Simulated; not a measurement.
A set of 12 reactions (group exchange), with CCSD(T)/CBS values in kJ/mol:

```
                                                                       reaction      ΔE
                                  `CC[Se][SiH3]` + `OBO` → `CC[Se]B(O)O` + SiH₄     4.9
                            `C=CC[TeH]` + `CC[SeH]` → `CC([SeH])[TeH]` + `C=CC`    -0.2
          `[CH3][W](=[O])(=[O])[F]` + `C=CF` → `[O]=[W](=[O])([F])[F]` + `C=CC`  -155.1
                              `C[SiH](C)[AlH2]` + CH₄ → `C[SiH](C)C` + `[AlH3]`    -0.9
                             `OC[Te][GeH3]` + GeH₄ → `[GeH3][Te][GeH3]` + CH₃OH  -100.4
                                    `[NH2][InH2]` + `C#C` → `C#[C][InH2]` + NH₃   -10.1
`O[SiH2][SnH2][SiH3]` + `[SiH3][GeH3]` → `O[SiH2][SiH2][GeH3]` + `[SiH3][SnH3]`    23.4
              `C[CH2][AlH][SiH3]` + `C=CCBr` → `C[CH2][AlH][Br]` + `C=CC[SiH3]`  -218.0
                       `C[O][Ga]([F])[SH]` + CH₄ → `[CH3][Ga]([F])[SH]` + CH₃OH    53.1
                       `Cl[SiH]1CO1` + `COCCOC=O` → `CO[Si]1(Cl)CO1` + `CCOC=O`  -182.1
                                          `NB[SiH2]O` + CH₄ → `CB[SiH2]O` + NH₃   144.5
               `B[SiH](C)[SiH3]` + `COB[SiH3]` → `COB[SiH2][SiH3]` + `B[SiH2]C`     0.7
```

Calculated with an electronic-structure code (gas phase, PBE0-D4/def2-TZVP geometries, no zero-point term in ΔE). CCSD(T)/CBS is the MP2 limit (def2-TZVPP, def2-QZVPP) plus CCSD(T) − MP2 in def2-TZVPP, frozen cores. This one scheme is used for every species. Functionals use def2-TZVPP. Elements past krypton have def2 core potentials. For Br, Ga, Ge, In, Se, Sn, Te, W outer-core shells are correlated without core-valence functions, which leaves a few kJ/mol of doubt a bond. Scalar relativity is left out up to krypton. Each species was taken in one conformer, which may not be the lowest.

Task: Give the mean, mean absolute and largest difference (level minus CCSD(T)/CBS, kJ/mol) for: PBE0-D4, ωB97X-V, ωB97M-V, r2SCAN, PBE0, HF/def2-TZVPP, MP2/def2-TZVPP, SCS-MP2/def2-TZVPP, CCSD(T)/def2-TZVPP, HF/def2-QZVPP, MP2/def2-QZVPP, HF/CBS(def2), MP2/CBS(def2), CCSD/CBS(def2). (An estimate is asked.)

Result: Computed: 
| level | mean | mean absolute | largest |
| --- | --- | --- | --- |
| PBE0-D4 | 1.8 | 4.4 | 10.4 |
| ωB97X-V | 0.1 | 3.0 | 7.7 |
| ωB97M-V | -1.0 | 2.5 | -7.5 |
| r2SCAN | 1.2 | 3.6 | -6.5 |
| PBE0 | 2.1 | 4.8 | 11.0 |
| HF/def2-TZVPP | -3.4 | 8.2 | -17.0 |
| MP2/def2-TZVPP | -2.5 | 4.8 | -8.6 |
| SCS-MP2/def2-TZVPP | -1.4 | 3.9 | 10.1 |
| CCSD(T)/def2-TZVPP | 0.4 | 3.4 | -7.3 |
| HF/def2-QZVPP | -3.4 | 8.5 | -16.6 |
| MP2/def2-QZVPP | -2.8 | 4.7 | -11.5 |
| HF/CBS(def2) | -3.4 | 8.6 | -16.6 |
| MP2/CBS(def2) | -3.0 | 4.8 | -13.5 |
| CCSD/CBS(def2) | -0.8 | 1.5 | -3.8 |

The largest T1 diagnostic in the set is 0.023, for `[CH3][W](=[O])(=[O])[F]` (customary mark 0.02).

CCSD(T)/CBS is a level of theory with its own doubt, and the functionals carry their triple-zeta basis error, so these figures describe this set and don't rank the functionals.

Wall times of runs on species here (4 to 15 atoms): PBE0-D4/def2-TZVPP single point (43 runs), 0.25 to 8.5 s each on 2 to 4 threads, plus one NVIDIA H100 GPU for 2 of the runs; wB97X-V/def2-TZVPP single point (43 runs), 0.75 to 15 s each on 2 to 4 threads, plus one NVIDIA H100 GPU for 2 of the runs; wB97M-V/def2-TZVPP single point (43 runs), 0.9 to 20 s each on 2 to 4 threads, plus one NVIDIA H100 GPU for 2 of the runs; MP2/def2-QZVPP single point (35 runs), 3.7 to 40 s each on 2 to 4 threads, plus one NVIDIA H100 GPU for 3 of the runs; PBE0-D4/def2-TZVP relaxation (43 runs), 0.85 s to 2.7 min each on 2 to 4 threads, plus one NVIDIA H100 GPU for 3 of the runs; PBE0-D4/def2-TZVP vibrational analysis (33 runs), 1.7 s to 4.3 min each on 2 to 4 threads, plus one NVIDIA H100 GPU for one of the runs. They ran on various AMD EPYC, Arm Neoverse and Intel Xeon processors (where recorded). Some hosts and some GPUs were shared with other jobs. The program was a development build.
